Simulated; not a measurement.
All-electron atom: Ac47+ in [Kr] 4d6.

Calculated with a radial shooting solver on a logarithmic mesh with Libxc functionals: non-relativistic Kohn-Sham, TPSS, spin-polarised, spherical densities, point nucleus; open shells are filled with parallel spins first (spin-orbit coupling, left out, can overturn this in heavy ions); meta-GGA in the generalised Kohn-Sham scheme; relativity is left out, which matters for an element this heavy.

Energy parts (hartree):
| part | energy |
|---|---|
| total | -22222.7210 |
| kinetic | 22220.2745 |
| electron-nucleus | -48952.4161 |
| Hartree | 4829.4642 |
| exchange-correlation | -320.0436 |

Orbitals (lengths in bohr, moments of r in powers of bohr):
\begin{tabular}{lrrr}
orbital & occ. & eigenvalue (hartree) & <1/r> \\ \hline
1s down & 1 & -3529.725 & 88.46 \\
1s up & 1 & -3529.725 & 88.46 \\
2s up & 1 & -675.8921 & 20.95 \\
2s down & 1 & -675.6667 & 20.95 \\
2p up & 3 & -655.7287 & 20.98 \\
2p down & 3 & -655.5614 & 20.99 \\
3s up & 1 & -227.5225 & 8.337 \\
3s down & 1 & -227.4441 & 8.343 \\
3p up & 3 & -218.0667 & 8.291 \\
3p down & 3 & -217.9748 & 8.294 \\
3d up & 5 & -200.7128 & 8.213 \\
3d down & 5 & -200.5355 & 8.212 \\
4s up & 1 & -105.9947 & 4.146 \\
4s down & 1 & -105.5187 & 4.136 \\
4p up & 3 & -101.6608 & 4.093 \\
4p down & 3 & -101.1754 & 4.083 \\
4d up & 5 & -93.92681 & 3.990 \\
4d down & 1 & -93.42465 & 3.985 \\
\end{tabular}

The highest occupied level is 4d down at -2542.2 eV. The electron density at the nucleus is 5.087e+05 e/bohr^3. The density falls to 0.001 e/bohr^3 at r = 0.92 bohr. The spin density at the nucleus is -6.14 e/bohr^3 (1s -0.10, 2s -10.00, 3s -7.57, 4s 11.53). Spin moment in Bohr magnetons: 4.

Time and hardware: the run behind this took 0.14 s of wall time on one thread (processor not recorded).
